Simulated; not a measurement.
Isolated molecules relaxed with PBE0-D4/def2-TZVP; ΔE leaves out vibrations. CBS: MP2 limit from def2 TZ/QZ plus the TZ coupled-cluster correction, frozen cores. Functionals use def2-TZVPP. B3LYP here is the variant with VWN-RPA as its local correlation; programs differ in this. For Ga outer-core shells are correlated without core-valence functions, which leaves a few kJ/mol of doubt a bond. Scalar relativity is left out up to krypton. One conformer a species, not always the lowest.

Reaction (formal exchange of groups at the Si–C bond): `[SiH3]CCSS` + `[SH][GaH2]` → `[SiH3][GaH][SH]` + `CCSS`

| level | ΔE (kJ/mol) | difference from CCSD(T)/CBS |
| --- | --- | --- |
| PBE-D4 | -40.9 | -7.1 |
| r2SCAN-D4 | -36.3 | -2.5 |
| PBE0-D4 | -38.2 | -4.4 |
| B3LYP-D4 | -34.8 | -1.0 |
| ωB97X-V | -30.3 | 3.5 |
| PBE | -45.9 | -12.1 |
| r2SCAN | -37.7 | -3.9 |
| PBE0 | -42.5 | -8.7 |
| HF/def2-TZVPP | -34.9 | -1.1 |
| MP2/def2-TZVPP | -26.7 | 7.1 |
| SCS-MP2/def2-TZVPP | -27.9 | 5.9 |
| HF/def2-QZVPP | -34.2 | -0.4 |
| MP2/def2-QZVPP | -27.2 | 6.6 |
| SCS-MP2/def2-QZVPP | -28.0 | 5.8 |
| HF/CBS(def2) | -34.1 | -0.3 |
| CCSD/CBS(def2) | -34.6 | -0.8 |
| CCSD(T)/CBS | -33.8 | 0 |

Largest T1 diagnostic among the species: 0.014.

From PBE to PBE0 (25 % exact exchange), in def2-TZVPP and without D4, ΔE moves by +3.4 kJ/mol. The D4 term adds +7.9 kJ/mol with B3LYP and +4.3 kJ/mol with PBE0; it sums over pairs of atoms, weighted by their polarisabilities, and B3LYP, whose exchange is more repulsive, gets the larger term.

CCSD(T)/CBS has its own doubt, a few kJ/mol and more with outer-core shells, so smaller differences from it don't rank the levels.

Wall-clock times of runs on species here (5 to 13 atoms): PBE-D4/def2-TZVPP single point (4 runs), 1.3 to 4.1 s each on 2 to 4 threads; r2SCAN-D4/def2-TZVPP single point (4 runs), 2.9 to 8 s each on 2 to 4 threads; MP2/def2-QZVPP single point (4 runs), 6.5 to 49 s each on 2 to 4 threads; PBE0-D4/def2-TZVP vibrational analysis (3 runs), 30 s to 3.1 min each on 2 threads. They ran on Arm Neoverse V1 or Intel Xeon Platinum 8259CL (where recorded). Some hosts were shared, and the program was a development build.
